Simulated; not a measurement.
Cost and result for the atomization energy of C$_{3}$H$_{7}$BSi (`B[SiH]1CC1=C`) (12 atoms, 12 bonds).

```xyz
12

B     2.2836   -0.2590   -0.3361
Si    0.5280    0.3704   -0.9395
C    -0.9577   -0.7913   -0.6402
C    -0.7835    0.2586    0.3715
C    -1.3244    0.6937    1.4924
H     3.3208    0.2428   -0.6505
H     2.2977   -1.1826    0.4228
H     0.3063    1.4064   -1.9759
H    -1.7912   -0.6788   -1.3308
H    -0.7551   -1.8218   -0.3585
H    -2.2050    0.2159    1.9181
H    -0.9195    1.5459    2.0267
```

Charge 0, multiplicity 1. The structure was optimised at the PBE0-D4/def2-TZVP level. Program: an electronic-structure code. All runs use 4 threads of an Arm Neoverse V2 on a shared host. Times are those of one run each, without the atoms' runs, and a repeat can differ threefold. Electronic energies, without spin–orbit coupling; frozen cores. CCSD(T)/CBS adds CCSD(T) − MP2 in def2-TZVPP to the MP2 limit, and its time is that of the two runs behind it. T1 = 0.016. B3LYP takes the VWN-RPA correlation (the form of Gaussian; ORCA's B3LYP/G).

CCSD(T)/CBS is a level of theory with its own doubt, some kJ/mol a heavy atom from the limit and from the frozen cores, so smaller differences don't rank the functionals.

```
                             level  functions  wall time
                PBE0-D4/def2-TZVPP        264      2.4 s
   PBE-D4/def2-TZVPP (with forces)        264      2.4 s
 B3LYP-D4/def2-TZVPP (with forces)        264      3.9 s
r2SCAN-D4/def2-TZVPP (with forces)        264      4.1 s
                 B2PLYP/def2-TZVPP        264      4.7 s
                ωB97X-V/def2-TZVPP        264      6.5 s
  ωB97M-V/def2-TZVPP (with forces)        264        9 s
                    MP2/def2-QZVPP        508       19 s
                CCSD(T)/def2-TZVPP        264      100 s
                 CCSD(T)/CBS(def2)          –      2 min
```

Task: What atomization energy does each give, and how far from CCSD(T)/CBS? (Best estimate.)

Result: Computed: 
```csv
level,atomization (kcal/mol),difference from CCSD(T)/CBS,per bond
PBE0-D4/def2-TZVPP,1087.9,14.5,1.2
PBE-D4/def2-TZVPP (with forces),1103.9,30.5,2.5
B3LYP-D4/def2-TZVPP (with forces),1081.0,7.6,0.6
r2SCAN-D4/def2-TZVPP (with forces),1086.9,13.5,1.1
B2PLYP/def2-TZVPP,1068.0,-5.4,-0.5
ωB97X-V/def2-TZVPP,1079.8,6.4,0.5
ωB97M-V/def2-TZVPP (with forces),1080.6,7.2,0.6
MP2/def2-QZVPP,1077.8,4.4,0.4
CCSD(T)/def2-TZVPP,1048.8,-24.6,-2.1
CCSD(T)/CBS(def2),1073.4,0.0,0.0
```

In def2-TZVPP, CCSD(T) changes the Hartree–Fock value by +243.2 kcal/mol (the triples alone add +16.4 kcal/mol) and MP2 changes it by +257.7 kcal/mol; breaking electron pairs costs correlation energy, which Hartree–Fock lacks. The D4 term adds +9.5 kcal/mol with B3LYP and +5.0 kcal/mol with PBE0; it sums over pairs of atoms, weighted by their polarisabilities, and B3LYP, whose exchange is more repulsive, gets the larger term. From PBE to PBE0 (25 % exact exchange), in def2-TZVPP and without D4, the atomization energy moves by −15.1 kcal/mol: exact exchange takes away binding that semilocal exchange gives to molecules.
